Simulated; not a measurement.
Results of a calculation; reference values are marked as such.
Task: Species: Md2+. Configuration: [Rn] 5f13. Level of theory: scalar-relativistic Kohn-Sham, XLYP, spin-polarised, spherical densities, finite nucleus; open shells are filled with parallel spins first (spin-orbit coupling, left out, can overturn this in heavy ions); Fermi nuclear charge, rms radius 5.89 fm (estimated from 0.836 A^(1/3) + 0.57 fm) (a radial shooting solver on a logarithmic mesh with Libxc functionals). Some entries of the table are withheld. Estimate them.

| orbital | occ. | eigenvalue (eV) | <r> (bohr) | <r^2> (bohr^2) |
|---|---|---|---|---|
| 1s down | 1 | -146243.7 | 0.01181 | 0.0001987 |
| 1s up | 1 | -146243.7 | 0.01181 | 0.0001987 |
| 2s up | 1 | -28388.33 | 0.04950 | 0.002930 |
| 2s down | 1 | -28388.33 | 0.04950 | 0.002930 |
| 2p up | 3 | -22715.13 | 0.04750 | 0.002774 |
| 2p down | 3 | -22715.12 | 0.04750 | 0.002774 |
| 3s up | 1 | -7383.791 | 0.1281 | 0.01882 |
| 3s down | 1 | -7383.643 | 0.1281 | 0.01882 |
| 3p up | 3 | -5841.658 | 0.1346 | 0.02105 |
| 3p down | 3 | -5841.500 | 0.1346 | 0.02105 |
| 3d up | 5 | -4691.604 | 0.1231 | 0.01770 |
| 3d down | 5 | -4691.478 | 0.1231 | 0.01770 |
| 4s up | 1 | -1987.740 | 0.2748 | 0.08519 |
| 4s down | 1 | -1987.646 | 0.2748 | 0.08519 |
| 4p up | 3 | -1486.016 | 0.3003 | 0.1023 |
| 4p down | 3 | -1485.940 | 0.3003 | 0.1023 |
| 4d up | 5 | -1047.810 | 0.3102 | 0.1106 |
| 4d down | 5 | -1047.724 | 0.3102 | 0.1105 |
| 4f up | 7 | -607.4808 | 0.2995 | 0.1041 |
| 4f down | 7 | -607.3409 | 0.2995 | 0.1040 |
| 5s up | 1 | -468.7381 | 0.5560 | 0.3456 |
| 5s down | 1 | -468.3054 | 0.5559 | 0.3454 |
| 5p up | 3 | -307.3168 | 0.6320 | 0.4484 |
| 5p down | 3 | -306.7693 | 0.6318 | 0.4481 |
| 5d up | 5 | -156.6342 | 0.7294 | 0.6043 |
| 5d down | 5 | -156.0134 | 0.7293 | 0.6041 |
| 6s up | 1 | -76.8582 | 1.228 | 1.686 |
| 6s down | 1 | -76.3533 | 1.230 | 1.691 |
| 6p up | 3 | -40.2709 | 1.574 | 2.800 |
| 6p down | 3 | -39.9312 | 1.579 | 2.817 |
| 5f up | 7 | -20.4895 | 1.076 | 1.435 |
| 5f down | 6 | -19.9176 | 1.082 | 1.455 |
| 7s up | 0 | -16.3850 | (1) | 11.31 |
| 7s down | 0 | -16.3239 | (2) | 11.36 |
| 6d up | 0 | -13.2451 | 2.678 | 8.315 |
| 6d down | 0 | -13.1371 | 2.695 | 8.422 |

Result: 
(1) 7s up <r> (bohr): 3.189
(2) 7s down <r> (bohr): 3.197

Timing: the run behind this took 0.4 s (wall time) on one thread (processor not recorded).
